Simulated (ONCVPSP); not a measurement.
# Pseudopotential generation for actinium: ONCV, PBE, scalar-relativistic.

```
Element                 : Ac (Z = 89)
Generator               : ONCVPSP 4.0.1
Type                    : optimised norm-conserving Vanderbilt (ONCV)
Functional              : PBE
Relativity              : scalar-relativistic
Frozen core             : [Xe] 4f14
Valence charge          : 21
Reference configuration : 5d10 6s2 6p6 6d1 7s2
Partial waves           : 6s+7s: rc 2.65 bohr, ncon 3, nbas 8, qcut 5 1/bohr, 2 projectors; 6p: rc 3.12 bohr, ncon 4, nbas 7, qcut 3.9 1/bohr, 2 projectors, debl 2.1 Ha; 5d+6d: rc 1.40 bohr, ncon 4, nbas 9, qcut 12.5 1/bohr, 2 projectors; f scattering state at 0.39 Ha: rc 2.30 bohr, ncon 5, nbas 9, qcut 5.4 1/bohr, 2 projectors, debl 1.2 Ha
Local potential         : polynomial inside 0.95 bohr (lpopt 5, dvloc0 0 Ha)
Core correction         : Teter function, fcfact 2.5, rcfact 1.6
```

In the f channel the program set the typed energies aside and used 0.001, 1.201 Ha.

* Cutoffs needed: 40 Ha and 47 Ha (the cutoffs (Ha) at which the residual kinetic energy of the hardest occupied pseudo-wave falls to 1 and 0.1 mHa per electron)
* Ghost test: ghosts flagged at negative energy: s at -427.1 eV, p at -177.1 eV, f at -363.4 eV; GHOST(+) flagged for s at 53.5 eV; a true bound ghost makes a file unfit for plane-wave use
* Configuration tests: 1 of 4 tests not solved or not reliable
* rms error of d²Exc/dni dnj: 3.30 mHa without and 1.51 mHa with the model core

Time and hardware: the ONCVPSP run behind this took 7 s of wall time on one thread (processor not recorded).
